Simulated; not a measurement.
Mo2C8O8F12⁺, that is Mo2(O2CCF3)4 with one electron fewer. Total charge 1; doublet. Geometry PBE-D4/def2-SVP, that of the neutral singlet; atoms count from 1.

```tsv
atom	x (Å)	y (Å)	z (Å)
Mo1	-0.035	-0.882	0.581
Mo2	-0.016	0.910	-0.534
O3	-2.106	-1.050	0.403
C4	-2.697	-0.129	-0.253
C5	-4.215	-0.248	-0.475
F6	-4.439	-0.919	-1.626
F7	-4.792	-0.919	0.532
F8	-4.776	0.967	-0.571
O9	-2.086	0.857	-0.783
O10	-0.273	0.156	2.374
C11	-0.333	1.428	2.291
C12	-0.445	2.238	3.594
F13	-1.076	3.401	3.377
F14	-1.112	1.545	4.528
F15	0.797	2.501	4.057
O16	-0.252	2.063	1.188
O17	2.036	-0.833	0.825
C18	2.648	0.151	0.292
C19	4.183	0.192	0.385
F20	4.606	-0.393	1.515
F21	4.628	1.457	0.352
F22	4.705	-0.475	-0.668
O23	2.057	1.074	-0.361
O24	0.199	-2.036	-1.142
C25	0.276	-1.401	-2.245
C26	0.510	-2.203	-3.537
F27	0.003	-3.439	-3.427
F28	-0.056	-1.587	-4.585
F29	1.839	-2.299	-3.760
O30	0.220	-0.129	-2.327
```

In the def2 sets Mo takes a core potential; there is no spin–orbit coupling. Single mean-field runs in def2-TZVP are fitted with def2-universal-jkfit.

(1) Estimate the Mulliken populations from the PBE0/def2-TZVP orbitals of the program.

(2) Where does the spin sit?

(3) And the Mayer bond orders between heavy atoms (over 0.3)?

Answers

(1) 
```
atom  charge (e)  spin (α − β)  d electrons
 Mo1        0.87          0.50         4.19
 Mo2        0.88          0.50         4.18
  O3       -0.36         -0.03            –
  C4        0.44          0.06            –
  C5        0.44         -0.01            –
  F6       -0.12          0.00            –
  F7       -0.11          0.00            –
  F8       -0.11          0.00            –
  O9       -0.36         -0.03            –
 O10       -0.36         -0.03            –
 C11        0.44          0.06            –
 C12        0.44         -0.01            –
 F13       -0.11          0.00            –
 F14       -0.11          0.00            –
 F15       -0.12          0.00            –
 O16       -0.36         -0.03            –
 O17       -0.37         -0.03            –
 C18        0.45          0.06            –
 C19        0.44         -0.01            –
 F20       -0.11          0.00            –
 F21       -0.11          0.00            –
 F22       -0.12          0.00            –
 O23       -0.37         -0.03            –
 O24       -0.37         -0.03            –
 C25        0.45          0.06            –
 C26        0.44         -0.01            –
 F27       -0.11          0.00            –
 F28       -0.11          0.00            –
 F29       -0.12          0.00            –
 O30       -0.37         -0.03            –
```
Mulliken values depend strongly on the basis.

(2) Summed by element: Mo 1.00, O -0.24, C 0.23, F 0.01, of 1 unpaired in all. Largest on single atoms: Mo1 0.50, Mo2 0.50, C18 0.06.

(3) Mo1–Mo2 3.32 (2.11 Å); Mo1–O3 0.69 (2.09 Å); Mo1–O10 0.69 (2.09 Å); Mo1–O17 0.69 (2.09 Å); Mo1–O24 0.69 (2.09 Å); Mo2–O9 0.69 (2.09 Å); Mo2–O16 0.69 (2.09 Å); Mo2–O23 0.69 (2.09 Å); Mo2–O30 0.69 (2.09 Å); O3–C4 1.44 (1.28 Å); C4–C5 1.00 (1.54 Å); C4–O9 1.44 (1.28 Å); C5–F6 1.14 (1.35 Å); C5–F7 1.19 (1.34 Å); C5–F8 1.19 (1.34 Å); O10–C11 1.44 (1.28 Å); C11–C12 1.00 (1.54 Å); C11–O16 1.44 (1.28 Å); C12–F13 1.19 (1.34 Å); C12–F14 1.19 (1.34 Å); C12–F15 1.14 (1.35 Å); O17–C18 1.43 (1.28 Å); C18–C19 1.00 (1.54 Å); C18–O23 1.43 (1.28 Å); C19–F20 1.19 (1.34 Å); C19–F21 1.19 (1.34 Å); C19–F22 1.14 (1.35 Å); O24–C25 1.43 (1.28 Å); C25–C26 1.00 (1.54 Å); C25–O30 1.43 (1.28 Å); C26–F27 1.19 (1.34 Å); C26–F28 1.19 (1.34 Å); C26–F29 1.14 (1.35 Å).
